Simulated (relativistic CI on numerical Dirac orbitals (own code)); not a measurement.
## Calculated levels, Db LXX

Method of calculation: Dirac-Coulomb-Breit CI, separate exchange-only KLI orbitals for each configuration, model QED, unscaled Slater integrals (own radial code, finite nucleus).

Configurations in the expansion (outside the closed core [Ar] 3d10): 4s2 4p6, 4s2 4p5 4d, 4s2 4p5 4f, 4s 4p6 4d, 4s 4p6 4f, 4s2 4p5 5s, 4p6 4d 4f, 4s2 4p5 5p, 4s2 4p5 5d, 4s 4p6 5s, 4s2 4p5 5f, 4s2 4p5 5g, 4s 4p6 5p, 4p6 4f 5s, 4s 4p6 5d, 4s2 4p5 6s, 4s 4p6 5f, 4s2 4p5 6p, 4s 4p6 5g, 4s2 4p5 6d, 4s2 4p5 6f, 4p6 4d2, 4p5 4d3, 4p5 4d2 4f, 4p5 4d2 5s, 4p5 4d2 5p, 4p6 4f2, 4p5 4d 4f2, 4p5 4f3, 4p5 4f2 5s, 4p5 4f2 5p, 4p6 4d 5s, 4p5 4d 4f 5s, 4p5 4d 5s2, 4p5 4d 5s 5p. Double excitations out of closed p, d and f shells are left out; levels of such configurations are missing from the list, as are those of other unlisted configurations, and high levels can miss mixing partners. These lack a partner that the ground configuration has and come out too high: 4s2 4p5 5d, 4s2 4p5 5f, 4s2 4p5 5g, 4s2 4p5 6s, 4s2 4p5 6p.

```csv
No.,Configuration,Term,J,E (10³ cm⁻¹),%,Landé g,Lifetime (s)
1,4s2 4p6,1S,0,0.0,100,,
2,4s2 4p5 4d,3P°,0,2129.1,100,,
3,4s2 4p5 4d,3P°,1,2211.3,63,1.126,2.15e-11
4,4s2 4p5 4d,3F°,3,2228.6,54,1.057,1.56e-02
5,4s2 4p5 4d,3D°,2,2249.6,53,1.059,1.63e-03
6,4s2 4p5 4d,3F°,4,3146.0,100,1.239,1.19e-07
7,4s2 4p5 4d,1D°,2,3180.8,47,1.198,9.98e-08
8,4s2 4p5 4d,3D°,3,3250.7,70,1.225,9.33e-08
9,4s2 4p5 4d,1P°,1,3486.6,58,1.012,2.34e-13
10,4s2 4p5 4f,3D,1,5714.3,100,0.490,6.83e-13
11,4s2 4p5 4f,3G,4,5786.2,54,1.025,6.08e-13
12,4s2 4p5 4f,3D,2,5794.1,55,0.941,6.35e-13
13,4s2 4p5 4f,3F,3,5832.6,51,0.990,5.81e-13
14,4s2 4p5 4f,3G,5,6059.3,100,1.189,1.06e-12
15,4s2 4p5 4f,1F,3,6103.3,44,1.130,1.07e-12
16,4s2 4p5 4f,3F,4,6151.1,71,1.169,1.02e-12
17,4s2 4p5 4f,1D,2,6156.6,63,0.985,1.25e-12
18,4s2 4p5 4d,3F°,2,7317.4,74,0.754,2.91e-10
19,4s2 4p5 4d,3D°,1,7569.5,46,0.828,3.85e-14
20,4s2 4p5 4d,3P°,2,8295.8,47,1.274,3.16e-10
21,4s2 4p5 4d,3F°,3,8329.2,44,1.099,2.47e-10
22,4s 4p6 4d,3D,1,9089.7,100,0.488,3.68e-14
23,4s 4p6 4d,3D,2,9136.8,67,1.097,3.82e-14
24,4s 4p6 4d,3D,3,10035.6,98,1.318,3.95e-14
25,4s 4p6 4d,1D,2,10147.0,67,1.043,3.89e-14
26,4s2 4p5 4f,3G,3,10893.3,73,0.814,6.03e-13
27,4s2 4p5 4f,3F,2,10987.4,44,0.879,5.21e-13
28,4s2 4p5 4f,3D,3,11217.7,53,1.193,6.04e-13
29,4s2 4p5 4f,3G,4,11223.1,41,1.073,1.07e-12
30,4s 4p6 4f,3F°,2,12654.1,100,0.656,3.88e-14
```

Energies count from the lowest computed level; ° marks odd parity; lifetimes are radiative, by E1, M1, E2, M2, E3 decay to levels of this space only; some are left blank where a channel outside the calculation adds to the decay or the decay crosses a small, uncertain gap.

The mean weight of the leading LS term, summed over parents, in these 30 levels is 68 %, and that of the leading jj configuration (from the same eigenvectors) 99 %, so jj coupling describes them better and the LS labels are nominal.

At this charge energies of transitions that change n are usually good to better than 1 %, and those within a shell (Δn = 0) to a few per cent.

LS names give the leading component of a level, which can be under half, so a name can repeat, a term be missing and a line seem to break the LS rules.

Cost: the run behind this took 2.9 s on one thread of Intel Xeon 6975P-C (Granite Rapids). The host was shared with other jobs.
